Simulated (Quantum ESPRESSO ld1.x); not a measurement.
Input file for ld1.x (Quantum ESPRESSO 7.5):

```
 &input
    atom='No',
    iswitch=1,
    rel=1,
    lsd=1,
    dft='SLA-VWN',
    config='[Rn] 5f13',
    verbosity='high',
    prefix='ld1',
    max_out_wfc=37,
    file_charge='ld1.rho',
 /
```

Command: `OMP_NUM_THREADS=1 ld1.x < ld1.in > ld1.out`

It prints (banner and zero overlaps left out):

```
     Program LD1 v.7.5 starts

     --------------------------- All-electron run ----------------------------

     scalar relativistic calculation

     atomic number is102.00
     dft =SLA-VWN   lsd =1 sic =0 latt =0  beta=0.20 tr2=1.0E-14
     Exchange-correlation= SLA-VWN
                           (   1   2   0   0   0   0   0)
     mesh =2155 r(mesh) = 100.18587 a.u. xmin = -8.00 dx = 0.00800
     1 Ry =  13.60569312 eV, c = 137.03599908

     n l     nl                  e(Ry)          e(Ha)          e(eV)
     1 0     1S 1( 1.00)  -11054.017393335   -5527.008696667-150397.5684300
     2 0     2S 1( 1.00)   -2155.471784061   -1077.735892030 -29326.6876292
     2 1     2P 1( 3.00)   -1711.100503702    -855.550251851 -23280.7083560
     3 0     3S 1( 1.00)    -562.903971556    -281.451985778  -7658.6986947
     3 1     3P 1( 3.00)    -442.577156661    -221.288578331  -6021.5689768
     4 0     4S 1( 1.00)    -153.103923642     -76.551961821  -2083.0850010
     4 1     4P 1( 3.00)    -114.048691814     -57.024345907  -1551.7115019
     3 2     3D 1( 5.00)    -355.692328569    -177.846164285  -4839.4406687
     5 0     5S 1( 1.00)     -37.235107148     -18.617553574   -506.6094413
     5 1     5P 1( 3.00)     -24.602540015     -12.301270007   -334.7346095
     4 2     4D 1( 5.00)     -80.961431813     -40.480715907  -1101.5363961
     6 0     6S 1( 1.00)      -6.991535174      -3.495767587    -95.1246820
     5 2     5D 1( 5.00)     -13.141187477      -6.570593738   -178.7949641
     4 3     4F 1( 7.00)     -47.907757300     -23.953878650   -651.8182440
     6 1     6P 1( 3.00)      -4.055085281      -2.027542641    -55.1722459
     5 3     5F 1( 7.00)      -2.737182460      -1.368591230    -37.2412646
     1 0     1S 2( 1.00)  -11054.017413838   -5527.008706919-150397.5687089
     2 0     2S 2( 1.00)   -2155.471018493   -1077.735509246 -29326.6772131
     2 1     2P 2( 3.00)   -1711.099721858    -855.549860929 -23280.6977184
     3 0     3S 2( 1.00)    -562.892500907    -281.446250453  -7658.5426286
     3 1     3P 2( 3.00)    -442.564972913    -221.282486457  -6021.4032084
     4 0     4S 2( 1.00)    -153.095419645     -76.547709823  -2082.9692982
     4 1     4P 2( 3.00)    -114.040810213     -57.020405106  -1551.6042673
     3 2     3D 2( 5.00)    -355.682297239    -177.841148619  -4839.3041855
     5 0     5S 2( 1.00)     -37.201267191     -18.600633596   -506.1490252
     5 1     5P 2( 3.00)     -24.561387137     -12.280693568   -334.1746961
     4 2     4D 2( 5.00)     -80.952725017     -40.476362509  -1101.4179341
     6 0     6S 2( 1.00)      -6.955056776      -3.477528388    -94.6283682
     5 2     5D 2( 5.00)     -13.095803964      -6.547901982   -178.1774899
     4 3     4F 2( 7.00)     -47.895753318     -23.947876659   -651.6549215
     6 1     6P 2( 3.00)      -4.030010893      -2.015005447    -54.8310915
     5 3     5F 2( 6.00)      -2.694966121      -1.347483061    -36.6668820

     final scf error:  8.6E-15 reached in  28 iterations

     Etot =  -73146.212096 Ry,  -36573.106048 Ha, -995204.914890 eV
     Total magnetization:    1.00 Bohr mag.

     Ekin =   91008.093813 Ry,   45504.046906 Ha, 1238228.196122 eV
     Encl = -189635.534592 Ry,  -94817.767296 Ha,-2580122.888877 eV
     Eh   =   26588.994164 Ry,   13294.497082 Ha,  361761.695043 eV
     Exc  =   -1107.765480 Ry,    -553.882740 Ha,  -15071.917178 eV
```

Run on one thread of a shared host, so times are rough (Intel(R) Xeon(R) Processor @ 2.60GHz): 0.9 s of CPU time, 0.94 s wall, 28 iterations on 2155 mesh points.
